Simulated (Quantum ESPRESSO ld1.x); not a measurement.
Input file for ld1.x (Quantum ESPRESSO 7.5):

```
 &input
    atom='Np',
    iswitch=1,
    rel=2,
    dft='RXC-VWN',
    config='[Rn] 5f4.5 6d0.5 7s1',
    rel_dist='average',
    verbosity='high',
    lsmall=.true.,
    prefix='ld1',
    max_out_wfc=37,
    file_charge='ld1.rho',
 /
```

Command: `OMP_NUM_THREADS=1 ld1.x < ld1.in > ld1.out`

It prints (banner and zero overlaps left out):

```
     Program LD1 v.7.5 starts

     --------------------------- All-electron run ----------------------------

     dirac relativistic calculation

     atomic number is 93.00
     dft =RXC-VWN   lsd =0 sic =0 latt =0  beta=0.20 tr2=1.0E-14
     Exchange-correlation= RXC-VWN
                           (   3   2   0   0   0   0   0)
     mesh =2143 r(mesh) =  99.82319 a.u. xmin = -8.00 dx = 0.00800
     1 Ry =  13.60569312 eV, c = 137.03599908

     n l j   nl                  e(Ry)          e(Ha)          e(eV)
     Spin orbit split results
     1 0 0.5 1S 1( 2.00)   -8672.980070001   -4336.490035000-118001.9052943
     2 0 0.5 2S 1( 2.00)   -1628.177056177    -814.088528088 -22152.4773762
     2 1 0.5 2P 1( 2.00)   -1570.654316100    -785.327158050 -21369.8406272
     2 1 1.5 2P 1( 4.00)   -1278.296299908    -639.148149954 -17392.1071768
     3 0 0.5 3S 1( 2.00)    -413.032972067    -206.516486033  -5619.5998676
     3 1 0.5 3P 1( 2.00)    -386.929270755    -193.464635377  -5264.4409182
     3 1 1.5 3P 1( 4.00)    -319.274828207    -159.637414103  -4343.9553345
     4 0 0.5 4S 1( 2.00)    -106.158807631     -53.079403816  -1444.3641589
     4 1 0.5 4P 1( 2.00)     -94.361639785     -47.180819893  -1283.8555135
     4 1 1.5 4P 1( 4.00)     -76.593761389     -38.296880694  -1042.1112126
     3 2 1.5 3D 1( 4.00)    -278.260807923    -139.130403962  -3785.9311608
     3 2 2.5 3D 1( 6.00)    -264.532893829    -132.266446915  -3599.1533744
     5 0 0.5 5S 1( 2.00)     -24.018553868     -12.009276934   -326.7890732
     5 1 0.5 5P 1( 2.00)     -19.390048134      -9.695024067   -263.8150445
     5 1 1.5 5P 1( 4.00)     -15.098756266      -7.549378133   -205.4290443
     4 2 1.5 4D 1( 4.00)     -57.871072055     -28.935536028   -787.3760471
     4 2 2.5 4D 1( 6.00)     -54.596221261     -27.298110631   -742.8194322
     6 0 0.5 6S 1( 2.00)      -3.997356381      -1.998678191    -54.3868042
     5 2 1.5 5D 1( 4.00)      -8.336822001      -4.168411001   -113.4282418
     5 2 2.5 5D 1( 6.00)      -7.696584230      -3.848292115   -104.7173631
     4 3 2.5 4F 1( 6.00)     -29.852084010     -14.926042005   -406.1582941
     4 3 3.5 4F 1( 8.00)     -28.986609154     -14.493304577   -394.3829088
     6 1 0.5 6P 1( 2.00)      -2.661797294      -1.330898647    -36.2155971
     6 1 1.5 6P 1( 4.00)      -1.973953280      -0.986976640    -26.8570026
     5 3 2.5 5F 1( 1.93)      -0.705633651      -0.352816825     -9.6006349
     5 3 3.5 5F 1( 2.57)      -0.636934727      -0.318467364     -8.6659384
     6 2 1.5 6D 1( 0.20)      -0.586585194      -0.293292597     -7.9808981
     6 2 2.5 6D 1( 0.30)      -0.544724352      -0.272362176     -7.4113524
     7 0 0.5 7S 1( 1.00)      -0.689846024      -0.344923012     -9.3858333
     Averaged results
     1 0     1S 1( 2.00)   -8672.980070001   -4336.490035000-118001.9052943
     2 0     2S 1( 2.00)   -1628.177056177    -814.088528088 -22152.4773762
     2 1     2P 1( 6.00)   -1375.748971972    -687.874485986 -18718.0183269
     3 0     3S 1( 2.00)    -413.032972067    -206.516486033  -5619.5998676
     3 1     3P 1( 6.00)    -341.826309056    -170.913154528  -4650.7838624
     4 0     4S 1( 2.00)    -106.158807631     -53.079403816  -1444.3641589
     4 1     4P 1( 6.00)     -82.516387521     -41.258193760  -1122.6926462
     3 2     3D 1(10.00)    -270.024059467    -135.012029733  -3673.8644889
     5 0     5S 1( 2.00)     -24.018553868     -12.009276934   -326.7890732
     5 1     5P 1( 6.00)     -16.529186888      -8.264593444   -224.8910444
     4 2     4D 1(10.00)     -55.906161579     -27.953080789   -760.6420781
     6 0     6S 1( 2.00)      -3.997356381      -1.998678191    -54.3868042
     5 2     5D 1(10.00)      -7.952679339      -3.976339669   -108.2017146
     4 3     4F 1(14.00)     -29.357526949     -14.678763475   -399.4295025
     6 1     6P 1( 6.00)      -2.203234618      -1.101617309    -29.9765341
     5 3     5F 1( 4.50)      -0.666377123      -0.333188561     -9.0665226
     6 2     6D 1( 0.50)      -0.561468689      -0.280734344     -7.6391707
     7 0     7S 1( 1.00)      -0.689846024      -0.344923012     -9.3858333

     final scf error:  3.0E-15 reached in  30 iterations

     Etot =  -57588.609036 Ry,  -28794.304518 Ha, -783532.941923 eV

     Ekin =   70764.145460 Ry,   35382.072730 Ha,  962795.247245 eV
     Encl = -148978.749117 Ry,  -74489.374559 Ha,-2026959.142340 eV
     Eh   =   21431.006730 Ry,   10715.503365 Ha,  291583.700885 eV
     Exc  =    -805.012109 Ry,    -402.506054 Ha,  -10952.747713 eV
```

Run on one thread of a shared host, so times are rough (Intel(R) Xeon(R) Processor @ 2.60GHz): 0.92 s of CPU time, 1.7 s wall, 30 iterations on 2143 mesh points.
